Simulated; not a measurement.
The numbers below are computed, except where a source is named.
All-electron atom: Fl I in [Rn] 5f14 6d10 7s2 7p2 (a chosen configuration; the ground configuration is not known).

Code: a radial shooting solver on a logarithmic mesh with Libxc functionals. Model: scalar-relativistic Kohn-Sham, BLYP, spin-polarised, spherical densities, point nucleus; open shells are filled with parallel spins first (spin-orbit coupling, left out, can overturn this in heavy ions).

Energy parts (hartree):
total: -49437.8129
kinetic: 68235.4465
electron-nucleus: -134377.9614
Hartree: 17416.0294
exchange-correlation: -711.3274

Orbitals (lengths in bohr, moments of r in powers of bohr; <r^-3> diverges for s and p1/2; r(max) is where P^2 peaks; r(90%) holds 90 % of the orbital's charge):
orbital  occ.  eigenvalue (hartree)      <r^4>  <r^-3>    r(max)  r(90%)
1s up       1             -7494.356  5.351e-08       -  0.004909  0.0180
1s down     1             -7494.356  5.351e-08       -  0.004909  0.0180
2s up       1             -1540.915  6.429e-06       -   0.03273  0.0626
2s down     1             -1540.914  6.429e-06       -   0.03273  0.0626
2p up       3             -1129.088  8.422e-06  127200   0.03108  0.0669
2p down     3             -1129.088  8.422e-06  127200   0.03108  0.0669
3s up       1             -414.4718  0.0002318       -   0.09544   0.153
3s down     1             -414.4716  0.0002318       -   0.09544   0.153
3p up       3             -305.2162  0.0003654   33780    0.1054   0.172
3p down     3             -305.2160  0.0003654   33780    0.1054   0.172
3d up       5             -243.9276  0.0002974    2866   0.08759   0.164
3d down     5             -243.9275  0.0002974    2866   0.08759   0.164
4s up       1             -119.5043   0.004327       -    0.2121   0.316
4s down     1             -119.5040   0.004327       -    0.2121   0.316
4p up       3             -84.31940   0.007397    9885    0.2407   0.362
4p down     3             -84.31908   0.007397    9885    0.2407   0.362
4d up       5             -61.02620   0.009021   792.7    0.2436   0.382
4d down     5             -61.02587   0.009021   792.7    0.2436   0.382
4f up       7             -39.72895   0.008102   186.1    0.2049   0.373
4f down     7             -39.72864   0.008102   186.1    0.2049   0.373
5s up       1             -31.63354    0.06170       -    0.4219   0.611
5s down     1             -31.63296    0.06170       -    0.4219   0.611
5p up       3             -19.90643     0.1178    2865    0.4889   0.719
5p down     3             -19.90590     0.1178    2865    0.4889   0.719
5d up       5             -11.36549     0.1997   204.2    0.5371   0.822
5d down     5             -11.36481     0.1996   204.2    0.5371   0.822
6s up       1              -6.05074      1.021       -    0.8295    1.23
6s down     1              -6.04919      1.021       -    0.8295    1.23
5f up       7              -3.59473     0.4510   35.80    0.5884    1.01
5f down     7              -3.59377     0.4509   35.81    0.5884    1.01
6p up       3              -2.83285      2.696   599.5     1.015    1.57
6p down     3              -2.83157      2.687   599.6     1.016    1.57
6d up       5              -0.61875      13.04   25.93     1.296    2.32
6d down     5              -0.61211      12.51   26.26     1.294    2.30
7s up       1              -0.58074      42.49       -     1.877    3.14
7s down     1              -0.56142      41.08       -     1.865    3.11
7p up       2              -0.12604      384.5   39.77     2.864    5.44

The highest occupied level is 7p up at -3.430 eV. Summed over all electrons, <r^2> = 93.46 bohr^2, which gives a Langevin (diamagnetic) susceptibility term of -74 x 10^-6 cm^3/mol.

The calculation behind this took 0.56 s of wall time on one thread (processor not recorded).
